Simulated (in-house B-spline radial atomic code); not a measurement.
**Response and correlation of Ac²⁷⁺**

Closed shell [Kr] 4d10 4f14 5s2. Computed with an all-electron radial atomic-structure program (B-spline basis): Dirac-Hartree-Fock, relativistic RPA (time-dependent Dirac-Hartree-Fock) for the response and second-order many-body perturbation theory for correlation, no-pair Dirac-Coulomb Hamiltonian, finite nucleus.

Command:
```bash
python run_mb.py task.json out
```
Settings (nuclear radius in fm, box in bohr, cutoff in hartree):
```
basis_form          2
Z                   89
core_configuration  [Kr] 4d10 4f14 5s2
rms_radius          5.66974
mass_number         227
speed_of_light      137.036
box_radius          3.13
lmax                7
intervals           57
virtual_cutoff      198025.0
```

Cost of the run: 14 s on 1 thread of Arm Neoverse V1 (shared host).

```csv
"multipole (bohr³, bohr⁵, bohr⁷)",uncoupled,coupled RPA
dipole,0.17776,0.17243
quadrupole,0.035055,?
octupole,0.012735,0.013548
```

Problem. What is the coupled quadrupole polarisability?

Solution. 0.037194 atomic units, +6 % against the uncoupled value.

Problem. Which subshells carry the dipole polarisability?

Solution. 5s1/2 84.0 %, 4f7/2 7.4 %, 4f5/2 5.4 %.

Problem. What does the dipole shielding factor come to?

Solution. The dipole shielding factor is 0.695, against the exact N/Z = 62/89 = 0.697 of the non-relativistic theorem.

Dipole polarisability at imaginary frequency:

| u (Eh) | α(iu) (bohr³) |
| --- | --- |
| 0 | 0.1724 |
| 2.96 | 0.114 |
| 7.41 | 0.06264 |
| 14.8 | 0.03713 |
| 22.2 | 0.02606 |
| 29.6 | 0.01937 |
| 44.4 | 0.01183 |
| 59.3 | 0.007913 |
| 74.1 | 0.005673 |
| 104 | 0.003318 |
| 148 | 0.001843 |
| 222 | 0.0009106 |
| 296 | 0.0005427 |
| 444 | 0.000256 |
| 741 | 9.626e-05 |
| 1480 | 2.486e-05 |

Problem. What dispersion coefficients follow for two such ions (the dispersion part alone)?

Solution. C6 = (3/π)∫α(iu)²du = 0.1253 hartree·bohr⁶ and C8 = 0.1836 hartree·bohr⁸.

Lowest J = 1 odd-parity excitations:

| energy (eV) | oscillator strength | leading channel | weight |
| --- | --- | --- | --- |
| 56.935 | 0.213 | 5s1/2 → p1/2 | 0.989 |
| 120.7 | 1.61 | 5s1/2 → p3/2 | 0.984 |
| 331.73 | 0.00574 | 4f5/2 → d3/2 | 0.603 |
| 337.19 | 0.841 | 4f7/2 → d5/2 | 0.576 |
| 342.9 | 0.0933 | 4f5/2 → d5/2 | 0.939 |
| 391.93 | 0.141 | 5s1/2 → p1/2 | 0.999 |
| 418.5 | 0.068 | 5s1/2 → p3/2 | 0.998 |
| 538.62 | 0.243 | 4d3/2 → p1/2 | 0.987 |

Second-order correlation energy by the highest angular momentum of the excited pair (hartree): s -0.035, p -0.3078, d -0.7176, f -1.274, g -1.214, h -0.433, i -0.2019, k -0.1017.

Problem. What is the second-order correlation energy at the partial-wave limit?

Solution. The listed waves sum to -4.2849 hartree; extrapolating the increments as (l + 1/2)⁻⁴ gives -4.4928 hartree, -1.97 eV per electron.
